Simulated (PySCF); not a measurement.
**Relaxation of singlet AcOI**

These are results of B3LYP/[Ac Stuttgart RSC 1997 with ECP60, O def2-SVP, I def2-SVP with ECP28], scalar-relativistic core potentials, density fitting, no spin–orbit coupling, PySCF, not measurements. A (50,194) grid was used.

A hand-made linear start, of C∞v symmetry, held to at least that symmetry:

```xyz
3
charge 0 multiplicity 1, angstrom
Ac    0.0000    0.0000   -1.0035
O     0.0000    0.0000   -3.1035
I     0.0000    0.0000    2.1865
```

Optimiser trace:
```json
{"step": "0", "E − E(last) (kJ/mol)": "27.87", "largest gradient (Eh/bohr)": "0.07342"}
{"step": "1", "E − E(last) (kJ/mol)": "2.57", "largest gradient (Eh/bohr)": "0.02580"}
{"step": "2", "E − E(last) (kJ/mol)": "0.46", "largest gradient (Eh/bohr)": "0.00903"}
{"step": "3", "E − E(last) (kJ/mol)": "0.09", "largest gradient (Eh/bohr)": "0.00176"}
{"step": "4", "E − E(last) (kJ/mol)": "0.03", "largest gradient (Eh/bohr)": "0.00124"}
{"step": "5", "E − E(last) (kJ/mol)": "0.00", "largest gradient (Eh/bohr)": "0.00015"}
{"step": "6", "E − E(last) (kJ/mol)": "0.00", "largest gradient (Eh/bohr)": "0.00003"}
```

It ends at C∞v with Ac–I 3.270 Å, Ac–O 1.956 Å; I–Ac–O 180.0° (after a last refinement on a finer grid). A frequency run shows 2 imaginary modes (one degenerate set), down to 61i cm⁻¹, so it is a higher-order saddle point. Other isomers or separated fragments may lie lower.

Stability towards spin polarisation was not tested. With an element this heavy the missing spin–orbit coupling can shift these numbers.

Of two timed runs behind this (inputs of 3 atoms), the shorter needed 32 s of wall time and the longer 56 s, on 4 threads (processor not recorded).
